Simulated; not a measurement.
A geometry optimisation was started from the structure below. C2H8OSi2 (intended: SMILES OC1[SiH2]C[SiH2]1), H13 moved onto C4.

```xyz
13

O     -0.6541     1.8914     0.6451
C     -0.3125     0.9935    -0.3712
Si     1.2571     0.0799     0.0596
C      0.1951    -1.4548     0.1242
Si    -1.3755    -0.5441    -0.3118
H     -1.4568     2.3770     0.3220
H     -0.2677     1.4691    -1.3752
H      2.2066     0.0492    -1.0624
H      1.7791     0.4511     1.3832
H      0.4794    -2.1898    -0.6565
H      0.1538    -1.8880     1.1446
H     -2.3339    -0.5211     0.8031
H      0.3294    -0.7134    -0.7045
```
Charge 0, spin multiplicity 1.

Task: Does this structure survive relaxation with B3LYP (VWN5)/def2-TZVP, restricted, and what comes out?

Result: After 33 energy evaluations the energy has fallen by 129.3 kcal/mol and it rearranges, SMILES C[SiH2][C@H](O)[SiH]. Against the start: No longer counted as bonds: Si3–H13 (1.44 → 2.50 Å), C4–Si5 (1.87 → 3.76 Å). The end point (C1): minimum.

Final geometry:
```xyz
13

O     -0.8976     1.4318     1.0522
C     -0.4681     1.2332    -0.3064
Si     1.1120     0.1154    -0.1961
C      0.7021    -1.6142     0.4066
Si    -1.6010     0.5400    -1.6346
H     -1.7886     1.0708     1.1310
H     -0.0473     2.1810    -0.6808
H      1.7893     0.0670    -1.5175
H      2.0115     0.7932     0.7672
H      0.1238    -1.5701     1.3316
H      1.6177    -2.1736     0.6115
H     -2.6811     0.1042    -0.6330
H      0.1274    -2.1787    -0.3315
```

Bonds are judged by distance (1.2 times the sum of covalent radii, 1.32 for bridging hydrogen, 1.5 where pieces are held stiffly; atoms across a flat four-ring of two O, N, S or halogen bridges, and doubly bridged s-block atoms, are not joined).
